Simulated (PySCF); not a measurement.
# Po (polonium, neutral) across methods

[Xe] 4f14 5d10 6s2 6p3 6d1, high-spin 5D determinant (an excited configuration). Computed with PySCF 2.14 in aug-cc-pVTZ-PP with ECP60MDF (6s5p4d2f, 55 functions), with a scalar-relativistic core potential.

```
   method  E (hartree)  mean ε 6s β (eV)  mean ε 6p α (eV)  mean ε 6d α (eV)  Σ⟨r²⟩ (bohr²)   ⟨S²⟩
   r2SCAN    -237.6622           -18.168            -8.889             0.036          83.45  6.003
   PBEsol    -237.3444           -18.247            -8.458             0.022          83.65  6.001
     PBE0    -237.5596           -19.140            -9.621            -0.426          83.44  6.002
     BP86    -237.7106           -18.387            -8.510            -0.106          83.78  6.001
     PW91    -237.6672           -18.239            -8.467            -0.031          83.68  6.001
      UHF   -236.50670           -20.770           -12.555            -1.416          83.93  6.005
BHandHLYP    -237.4390           -20.185           -10.488            -0.591          83.62  6.001
      LDA    -237.2420           -18.666            -8.532             0.039          83.73  6.001
```

Q: Estimate the same row for PBE.

A: E (hartree) = -237.5776; mean ε 6s β (eV) = -18.163; mean ε 6p α (eV) = -8.420; mean ε 6d α (eV) = -0.010; Σ⟨r²⟩ (bohr²) = 83.77; ⟨S²⟩ = 6.001.

Energies and moments cover only the electrons outside the core potential. Spin-orbit coupling is strong in this species (close to jj coupling), so the high-spin LS determinant is a model state, not a physical level. The outer electron is Rydberg-like, and this basis confines it to a smaller radius and binds it less than a complete one would.

The highest occupied level is positive at r2SCAN, PBEsol, LDA: only the finite basis holds that electron, which in a density functional comes from self-interaction.
